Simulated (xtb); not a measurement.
xtb input (GFN-FF):

```bash
xtb mol.xyz --gfnff --opt tight --chrg 0 --uhf 0
```
mol.xyz:
```
7

Si    -0.68219595     0.12772594     0.17746297
Br     0.08464073    -0.41692998    -1.84385773
Br     1.01305986     0.20498468     1.58806420
O     -1.45885891     1.55386974     0.07543954
O     -1.70480218    -0.99270514     0.74724670
H     -1.03188467     2.28223037    -0.38430929
H     -2.52760401    -1.14162478     0.27111160
```

Output:

```
           -------------------------------------------------
          |                Calculation Setup                |
           -------------------------------------------------

          ==================== Thresholds ====================
          CN  :   150.00000
          rep :   500.00000
          disp:  2500.00000
          HB1 :   250.00000
          HB2 :   450.00000

          Pauling EN used:
          Z : 1  EN :  2.20
          Z : 8  EN :  3.44
          Z :14  EN :  1.90
          Z :35  EN :  2.96
          electric field strengths (au): 0.000

           -------------------------------------------------
          |           Force Field Initialization            |
           -------------------------------------------------

          distances ...
          ----------------------------------------
          generating topology and atomic info file ...
          pair mat ...
          computing topology distances matrix with Floyd-Warshall algo ...
          making topology EEQ charges ...
          #fragments for EEQ constrain: 1
          ----------------------------------------
          generating topology and atomic info file ...
          pair mat ...
          computing topology distances matrix with Floyd-Warshall algo ...
          making topology EEQ charges ...
          #fragments for EEQ constrain: 1
          rings ...
          # BATM   14
          # H in HB   2

  atom   neighbors  erfCN metchar sp-hybrid imet pi  qest     coordinates
    1  Si      4    3.50   0.01         3    0    0   0.456   -1.289164    0.241367    0.335356
    2  Br      1    1.00   0.00         0    0    0  -0.044    0.159948   -0.787883   -3.484386
    3  Br      1    1.00   0.00         0    0    0  -0.044    1.914406    0.387365    3.001006
    4  O       2    1.92   0.00         3    0    0  -0.444   -2.756844    2.936388    0.142560
    5  O       2    1.92   0.00         3    0    0  -0.444   -3.221609   -1.875941    1.412092
    6  H       1    0.98   0.01         0    0    0   0.260   -1.949979    4.312790   -0.726239
    7  H       1    0.98   0.01         0    0    0   0.260   -4.776479   -2.157358    0.512327

          #atoms :   7
          #bonds :   6
          #angl  :   8
          #tors  :   6
          #nmol  :   1
          #optfrag :   1
           -------------------------------------------------
          |                   G F N - F F                   |
          |          A general generic force-field          |
          |                  Version 1.0.3                  |
           -------------------------------------------------
          Number of HB bonds (bound hydrogen)     36
[...]
 optimizer setup                ...        0 min,  0.000 sec (  3.074%)
 model hessian                  ...        0 min,  0.000 sec (  3.565%)
 ANC generation                 ...        0 min,  0.000 sec (  3.877%)
 coordinate transformation      ...        0 min,  0.000 sec (  3.217%)
 single point calculation       ...        0 min,  0.001 sec ( 34.000%)
 optimization log               ...        0 min,  0.000 sec ( 15.738%)
 hessian update                 ...        0 min,  0.000 sec (  3.024%)
 rational function              ...        0 min,  0.000 sec ( 15.414%)

================
 final structure:
================
7
 xtb: 6.7.1
Si          -0.62419297453163        0.05937960909407        0.11241214129868
Br           0.12375847866553       -0.46938114743521       -1.92006010962961
Br           0.99010625138871        0.33322851052669        1.62641713973756
O           -1.47482030353458        1.47582618601215       -0.01479779136819
O           -1.68004397602766       -1.11182381058198        0.62327309053139
H           -1.02076236549382        2.31525279291520       -0.21131150550226
H           -2.62169024046655       -0.98493131053094        0.41522502493243

 Bond Distances (Angstroems)
 ---------------------------
Si1-Br2=2.2293       Si1-Br3=2.2301       Si1-O4=1.6571        Si1-O5=1.6576        Br2-Si1=2.2293       Br3-Si1=2.2301
O4-Si1=1.6571        O4-H6=0.9744         O5-Si1=1.6576        O5-H7=0.9727         H6-O4=0.9744         H7-O5=0.9727
 O  H  Rav=0.9735 sigma=0.0009  Rmin=0.9727  Rmax=0.9744     2
 Si O  Rav=1.6573 sigma=0.0002  Rmin=1.6571  Rmax=1.6576     2
 Br Si Rav=2.2297 sigma=0.0004  Rmin=2.2293  Rmax=2.2301     2

 selected bond angles (degree)
 --------------------
Br3-Si1-Br2=113.90             O4-Si1-Br2=107.76              O4-Si1-Br3=108.59              O5-Si1-Br2=109.09
O5-Si1-Br3=109.79              O5-Si1-O4=107.50               H6-O4-Si1=120.84               H7-O5-Si1=117.30

 selected dihedral angles (degree)
 ---------------------------------
H6-O4-Si1-Br2=290.94          H6-O4-Si1-Br3= 54.76          H6-O4-Si1-O5=173.48           H7-O5-Si1-Br2=269.27
H7-O5-Si1-Br3=143.80          H7-O5-Si1-O4= 25.85
           -------------------------------------------------
          |                Final Singlepoint                |
           -------------------------------------------------
         :::::::::::::::::::::::::::::::::::::::::::::::::::::
         ::                     SUMMARY                     ::
         :::::::::::::::::::::::::::::::::::::::::::::::::::::
         :: total energy              -0.665401055443 Eh    ::
         :: gradient norm              0.000629741411 Eh/a0 ::
         ::.................................................::
         :: bond energy               -0.589241884137 Eh    ::
         :: angle energy               0.005230328221 Eh    ::
         :: torsion energy             0.000564366677 Eh    ::
         :: repulsion energy           0.062025407816 Eh    ::
         :: electrostat energy        -0.139814208319 Eh    ::
         :: dispersion energy         -0.004107017754 Eh    ::
         :: HB energy                 -0.000000033980 Eh    ::
         :: XB energy                  0.000000000000 Eh    ::
         :: bonded atm energy         -0.000058013968 Eh    ::
         :: external energy            0.000000000000 Eh    ::
         :: add. restraining           0.000000000000 Eh    ::
         :: total charge              -0.000000000000 e     ::
         :::::::::::::::::::::::::::::::::::::::::::::::::::::

           -------------------------------------------------
          |                Property Printout                |
           -------------------------------------------------

molecular dipole:
                 x           y           z       tot (Debye)
 q only:        0.066       0.428      -0.263       1.289
           -------------------------------------------------
          |                Geometry Summary                 |
           -------------------------------------------------

      molecular mass/u    :      221.9072456
   center of mass at/Å    :        0.0780670      -0.0092231      -0.0467095
  moments of inertia/u·Å² :        0.2184963E+03   0.6220319E+03   0.7132548E+03
rotational constants/cm⁻¹ :        0.7715296E-01   0.2710091E-01   0.2363480E-01

 * 6 selected distances

     #   Z          #   Z                                           value/Å
     1  14 Si       2  35 Br                                      2.2293415
     1  14 Si       3  35 Br                                      2.2300599 (max)
     1  14 Si       4   8 O                                       1.6571272
     1  14 Si       5   8 O                                       1.6575639
     4   8 O        6   1 H                                       0.9743836
     5   8 O        7   1 H                                       0.9726683 (min)

 * 3 distinct bonds (by element types)

   Z      Z             #   av. dist./Å        max./Å        min./Å
   1 H    8 O           2     0.9735260     0.9743836     0.9726683
   8 O   14 Si          2     1.6573456     1.6575639     1.6571272
  14 Si  35 Br          2     2.2297007     2.2300599     2.2293415
Note: The following floating-point exceptions are signalling: IEEE_UNDERFLOW_FLAG IEEE_DENORMAL
normal termination of xtb

optimized geometry written to: xtbopt.xyz

           -------------------------------------------------
          | TOTAL ENERGY               -0.665401055443 Eh   |
          | GRADIENT NORM               0.000629741411 Eh/α |
           -------------------------------------------------
########################################################################
[WARNING] Runtime exception occurred
-1- gfnff_setup: Could not read topology file.
########################################################################

------------------------------------------------------------------------
------------------------------------------------------------------------
 total:
 SCF:
 ANC optimizer:
```
